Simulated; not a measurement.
Reaction (redistribution): `[CH3][In]([CH3])[SeH]` + `F[CH2][SnH2][SiH3]` → `[CH3][In]([F])[SeH]` + `C[CH2][SnH2][SiH3]`

Gas-phase electronic energies from the program, PBE0-D4/def2-TZVP geometries. CBS: MP2 limit from def2 TZ/QZ plus the TZ coupled-cluster correction, frozen cores. DFT in def2-TZVPP. B3LYP here is the variant with VWN-RPA as its local correlation; programs differ in this. def2 core potentials past Kr. For In, Se, Sn outer-core shells are correlated without core-valence functions, which leaves a few kJ/mol of doubt a bond. Scalar relativity is left out up to krypton. One conformer a species, not always the lowest.

| level | ΔE (kcal/mol) | difference from CCSD(T)/CBS |
| --- | --- | --- |
| r2SCAN-D4 | -36.1 | 0.8 |
| PBE0-D4 | -35.0 | 1.9 |
| B3LYP-D4 | -35.3 | 1.6 |
| ωB97M-V | -34.9 | 2.0 |
| B2PLYP | -35.9 | 1.0 |
| PBE | -34.4 | 2.5 |
| PBE0 | -34.7 | 2.2 |
| B3LYP | -34.7 | 2.2 |
| HF/def2-TZVPP | -35.6 | 1.3 |
| MP2/def2-TZVPP | -36.9 | 0.0 |
| SCS-MP2/def2-TZVPP | -36.4 | 0.5 |
| CCSD/def2-TZVPP | -35.0 | 1.9 |
| CCSD(T)/def2-TZVPP | -35.1 | 1.8 |
| MP2/def2-QZVPP | -38.1 | -1.2 |
| MP2/CBS(def2) | -38.7 | -1.8 |
| CCSD/CBS(def2) | -36.9 | 0.0 |
| CCSD(T)/CBS | -36.9 | 0 |

Largest T1 diagnostic among the species: 0.013.

CCSD(T)/CBS has its own doubt, a few kJ/mol and more with outer-core shells, so smaller differences from it don't rank the levels.

Wall times of runs on species here (8 to 14 atoms): PBE0-D4/def2-TZVPP single point (4 runs), 1.7 to 3.8 s each on 2 to 4 threads, plus one NVIDIA H100 GPU for one of the runs; CCSD(T)/def2-TZVPP single point (4 runs), 4 s to 5.7 min each on 2 to 4 threads, plus one NVIDIA H100 GPU for one of the runs. They ran on various AMD EPYC and Arm Neoverse processors (where recorded). Some hosts and some GPUs were shared with other jobs. The program was a development build.
